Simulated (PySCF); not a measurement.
CAuO, quartet, at a GFN2-xTB geometry of the parent state (such geometries of metal compounds can be far from the true shape) (the multiplicity is a formal guess) (core potentials on Au); SVWN5/def2-SV(P) in PySCF.

Here is a job for PySCF.
```python
from pyscf import gto, scf, dft

mol = gto.M(
    atom='''
Au   -0.22153076   -0.21877232   -0.20724330
O     1.67990417    1.20170291    1.42540504
C     0.67694946    1.27823174    0.82816337
''',
    basis='def2-sv(p)',
    ecp={'Au': 'def2-sv(p)'},
    spin=3,
    verbose=5,
)

mf = dft.UKS(mol)
mf.xc = 'lda,vwn'
mf.kernel()
```

Output, abridged:

```
PySCF version 2.14.0

[INPUT] verbose = 5
[INPUT] max_memory = 4000
[INPUT] num. atoms = 3
[INPUT] num. electrons = 33
[INPUT] charge = 0
[INPUT] spin (= nelec alpha-beta = 2S) = 3
[INPUT] symmetry False subgroup None
[INPUT] Mole.unit = angstrom
[INPUT] Symbol           X                Y                Z      unit          X                Y                Z       unit  Magmom
[...]
[INPUT] ---------------- BASIS SET ----------------
[INPUT] l, kappa, [nprim/nctr], expnt,             c_1 c_2 ...
[INPUT] C
[...]
                                186.29004992      0.040638409211
                                42.251176346      0.18025593888
                                11.676557932      0.46315121755
                                3.5930506482      0.44087173314
[...]
                                2.0103545142      0.21117025112
                                0.54771004707     0.51328172114
[...]
[INPUT] Au
[...]
                                12.193477         0.79105526778
[...]
                                7.335326          -0.72681584494
                                1.6575296365      0.57315511417
                                0.78159310216     0.49579068859
[...]
                                3.568257          0.40197233762
                                1.234575713       0.46001988624
                                0.48190232338     0.461521309579
[...]
[INPUT] O
[...]
                                340.87010191      -0.03989003923
                                77.363135167      -0.17853911985
                                21.47964494       -0.46427684959
                                6.6589433124      -0.44309745172
[...]
                                3.863550544       0.23094120765
                                1.0480920883      0.51375311064
[...]
nuclear repulsion = 79.3540168613607
number of shells = 23
number of NR pGTOs = 98
number of NR cGTOs = 53
basis = def2-sv(p)
ecp = {'Au': 'def2-sv(p)'}

******** <class 'pyscf.dft.uks.UKS'> ********
method = UKS
initial guess = minao
damping factor = 0
level_shift factor = 0
DIIS = <class 'pyscf.scf.diis.CDIIS'>
diis_start_cycle = 1
diis_space = 8
diis_damp = 0
SCF conv_tol = 1e-09
SCF conv_tol_grad = None
SCF max_cycles = 50
direct_scf = True
direct_scf_tol = 1e-13
number electrons alpha = 18  beta = 15
XC library pyscf.dft.libxc version 7.1.2
    S. Lehtola, C. Steigemann, M. J. T. Oliveira, and M. A. L. Marques,  SoftwareX 7, 1–5 (2018)
XC functionals = lda,vwn
    P. A. M. Dirac,  Math. Proc. Cambridge Philos. Soc. 26, 376 (1930)
    F. Bloch,  Z. Phys. 57, 545 (1929)
    S. H. Vosko, L. Wilk, and M. Nusair,  Can. J. Phys. 58, 1200 (1980)
radial grids:
    Treutler-Ahlrichs [JCP 102, 346 (1995); DOI:10.1063/1.469408] (M4) radial grids

becke partition: Becke, JCP 88, 2547 (1988); DOI:10.1063/1.454033
pruning grids: <function nwchem_prune>
grids dens level: 3
symmetrized grids: False
atomic radii adjust function: <function treutler_atomic_radii_adjust>
small_rho_cutoff = 0
Set gradient conv threshold to 3.16228e-05
Density of valence part of ANO basis will be used as initial guess for Au
atom Au rad-grids = 100, ang-grids = [ 50  50  50  50  50  50  50  50  50  50  50  50  50  50  50  50  50  50
  50  50  50  50  50  50  50  50  50  50  86  86  86  86  86  86  86  86
  86  86  86  86  86  86  86  86 350 350 350 350 350 350 350 350 350 350
 350 434 434 434 434 434 434 434 434 434 434 434 434 434 434 434 434 434
 434 434 434 434 434 434 350 350 350 350 350 350 350 350 350 350 350 350
 350 350 350 350 350 350 350 350 350 350]
atom O rad-grids = 75, ang-grids = [ 50  50  50  50  50  50  50  50  50  50  50  50  50  50  50  50  50  50
  50  50  50  50  50  86  86  86  86  86  86  86  86  86 266 266 266 266
 266 266 266 302 302 302 302 302 302 302 302 302 302 302 302 302 302 302
 302 302 302 302 302 266 266 266 266 266 266 266 266 266 266 266 266 266
 266 266 266]
[...]
 -3.66095665e-01 -3.64916511e-01 -3.63681198e-01 -3.51193586e-01
 -2.35666352e-01 -1.14514302e-01 -1.01989528e-01 -5.38545505e-02
 -3.25189365e-02  3.67838296e-02  8.82349078e-02  2.09295719e-01
  3.37753144e-01  3.50034380e-01  3.52140871e-01  3.78006172e-01
  4.12195094e-01  4.66633485e-01  4.78427189e-01  5.51106077e-01
  6.13984640e-01  6.27600642e-01  6.44635768e-01  8.11859359e-01
  8.90823257e-01  9.22058015e-01  1.01068620e+00  1.29005855e+00
  1.55872604e+00  1.58108277e+00  1.58307167e+00  1.71570698e+00
  1.87268951e+00  2.20867743e+00  2.52245844e+00  2.52958461e+00
  3.03160184e+00  3.03641529e+00  3.46716745e+00  4.22816575e+01
  2.02352562e+02]
  beta  mo_energy =
[-1.86635682e+01 -9.88619443e+00 -4.09975884e+00 -2.32395309e+00
 -2.30477074e+00 -2.30306258e+00 -9.93570356e-01 -5.08284037e-01
 -4.31784976e-01 -3.94660021e-01 -3.91753607e-01 -3.48226885e-01
 -3.45887891e-01 -3.42914538e-01 -3.42675801e-01 -3.12549807e-01
 -1.90694590e-01 -7.34514224e-02 -7.04310341e-02 -3.17867274e-02
  4.61628776e-03  5.77544457e-02  1.08744459e-01  2.29453627e-01
  3.70116328e-01  3.79518577e-01  3.80554772e-01  4.14836415e-01
  4.42535236e-01  5.01250594e-01  5.13106914e-01  5.78734598e-01
  6.45915013e-01  6.56607372e-01  6.67601333e-01  8.27404914e-01
  9.12437955e-01  9.44525686e-01  1.03058190e+00  1.30828735e+00
  1.61158949e+00  1.62561646e+00  1.63035477e+00  1.74003245e+00
  1.90525584e+00  2.25326198e+00  2.54741407e+00  2.55459984e+00
  3.05837988e+00  3.06454102e+00  3.48872557e+00  4.22922980e+01
  2.02355310e+02]
multiplicity <S^2> = 3.7531493  2S+1 = 4.0015743
nelec by numeric integration = [18.00000115 15.00000053]
E1 = -548.2561897411114  E2 = 221.2078226368697  Ecoul = 246.72615874071377  Exc = -25.518336103844074
cycle= 13 E= -247.694350242881  delta_E= -3.41e-10  |g|= 9.59e-06  |ddm|= 5.71e-05

  alpha mo_energy =
[-1.86744272e+01 -9.90336582e+00 -4.11535768e+00 -2.34809221e+00
 -2.31668566e+00 -2.31666300e+00 -1.01297665e+00 -5.41352133e-01
 -4.53084418e-01 -4.22353633e-01 -4.21939233e-01 -3.67342272e-01
 -3.66094260e-01 -3.64915368e-01 -3.63679481e-01 -3.51193017e-01
 -2.35665918e-01 -1.14513291e-01 -1.01988534e-01 -5.38543216e-02
 -3.25188885e-02  3.67838162e-02  8.82351255e-02  2.09296369e-01
  3.37753095e-01  3.50034710e-01  3.52141392e-01  3.78005892e-01
  4.12194787e-01  4.66632818e-01  4.78426835e-01  5.51106591e-01
  6.13985704e-01  6.27600925e-01  6.44636888e-01  8.11863408e-01
  8.90825717e-01  9.22062474e-01  1.01068885e+00  1.29006161e+00
  1.55872594e+00  1.58108204e+00  1.58307139e+00  1.71570783e+00
  1.87268981e+00  2.20867784e+00  2.52246454e+00  2.52959062e+00
  3.03160640e+00  3.03641977e+00  3.46717245e+00  4.22816593e+01
  2.02352564e+02]
  beta  mo_energy =
[-1.86635588e+01 -9.88619635e+00 -4.09975719e+00 -2.32395162e+00
 -2.30476890e+00 -2.30306145e+00 -9.93565746e-01 -5.08282340e-01
 -4.31780792e-01 -3.94657794e-01 -3.91751098e-01 -3.48224917e-01
 -3.45886351e-01 -3.42913211e-01 -3.42674046e-01 -3.12549325e-01
 -1.90694134e-01 -7.34503568e-02 -7.04298526e-02 -3.17863916e-02
  4.61698024e-03  5.77544369e-02  1.08744669e-01  2.29454411e-01
  3.70116659e-01  3.79518643e-01  3.80555047e-01  4.14836481e-01
  4.42535304e-01  5.01250482e-01  5.13107204e-01  5.78735476e-01
  6.45916602e-01  6.56607673e-01  6.67602300e-01  8.27408764e-01
  9.12440358e-01  9.44529743e-01  1.03058423e+00  1.30829032e+00
  1.61159106e+00  1.62561748e+00  1.63035622e+00  1.74003328e+00
  1.90525708e+00  2.25326342e+00  2.54741947e+00  2.55460519e+00
  3.05838416e+00  3.06454548e+00  3.48873021e+00  4.22922999e+01
  2.02355312e+02]
multiplicity <S^2> = 3.7531497  2S+1 = 4.0015745
nelec by numeric integration = [18.00000115 15.00000053]
E1 = -548.2560726160549  E2 = 221.2077055121274  Ecoul = 246.7260239925643  Exc = -25.518318480436918
Extra cycle  E= -247.694350242567  delta_E= 3.14e-10  |g|= 2.95e-05  |ddm|= 3.83e-05
converged SCF energy = -247.694350242567  <S^2> = 3.7531497  2S+1 = 4.0015745
```
